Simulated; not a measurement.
Q: These are the eigenvalues of the occupied orbitals of an atom or ion with whole-number occupations (eV). Calculated with a radial shooting solver on a logarithmic mesh with Libxc functionals: scalar-relativistic Kohn-Sham, PBEsol, spin-polarised, spherical densities, finite nucleus; Fermi nuclear charge, rms radius of each element as measured or else 0.836 A^(1/3) + 0.57 fm.

1s down: -150082.1
1s up: -150082.1
2s up: -29397.45
2s down: -29397.38
2p up: -23446.60
2p down: -23446.53
3s up: -7802.049
3s down: -7800.762
3p up: -6187.743
3p down: -6186.366
3d up: -5004.559
3d down: -5003.448
4s up: -2240.283
4s down: -2239.435
4p up: -1714.873
4p down: -1714.133
4d up: -1264.042
4d down: -1263.204
4f up: -814.6706
4f down: -813.4039
5s up: -664.4266
5s down: -660.6231
5p up: -492.8973
5p down: -488.2467
5d up: -333.6855
5d down: -328.5930
6s up: -227.9360
6s down: -224.2232
5f up: -182.6235
6p up: -176.3399
6p down: -173.7384

Which element is it, and in what charge state? The configuration may be excited. Open shells, if any, are filled with parallel spins first.

A: Z = 102, nobelium, charge +10: No10+ in [Rn] 5f6. The list shows which subshells hold electrons but not how many an open one holds; the 1s level, -5515.4 hartree, gives Z - s = 105.0 by -(Z - s)^2/2, which with screening and relativity narrows Z to a few neighbours, and the depths of the outer levels then fix element, charge and occupations together.

The run behind this needed 0.33 s (wall time) on one thread (processor not recorded).
